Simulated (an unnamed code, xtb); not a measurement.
Ranking isomers of C3H5BN2O

3 gas-phase structures of C3H5BN2O, from a drawn sample of its isomers (lower ones may exist). Each was relaxed with GFN2-xTB:

A. `Bc1cncn1O`, a singlet
B. `Bc1nccn1O`, a singlet
C. `Bc1cn(O)cn1`, a singlet

**Question.** Make a reasoned guess at their ranking by r2SCAN-D4/def2-SVP single-point energy.

**Answer.** Calculated order at r2SCAN-D4/def2-SVP: A (0.000), B (0.153), C (0.224) eV.

Energies above the lowest of each column, in eV; the last columns are at PBE0-D3(BJ)/def2-SVP geometries:

| structure | GFN2-xTB | HF/STO-3G | r2SCAN-D4/def2-SVP | PBE0-D3(BJ)/def2-SVP | CCSD(T)/def2-SVP + ΔMP2/def2-TZVPP |
| --- | --- | --- | --- | --- | --- |
| A | 0.000 | 0.000 | 0.000 | 0.000 | 0.000 |
| B | 0.097 | 0.101 | 0.153 | 0.138 | 0.154 |
| C | 0.166 | 0.145 | 0.224 | 0.265 | 0.215 |

Every level run on A puts it lowest or level with the lowest. Flexible structures stand in one conformer each, not always the lowest. ΔMP2 is the change of the MP2 energy from the smaller to the larger basis.

Programs: unnamed code, xtb 6.7.1.

Wall times with 12 atoms in the input: unnamed code (15 runs), 0.51 s to 5 min each. They ran on 2 threads of Intel Xeon at 2.5 GHz (Skylake/Cascade Lake). The times give a sense of scale. The hosts were shared, so the times are rough. The unnamed code was a development build.
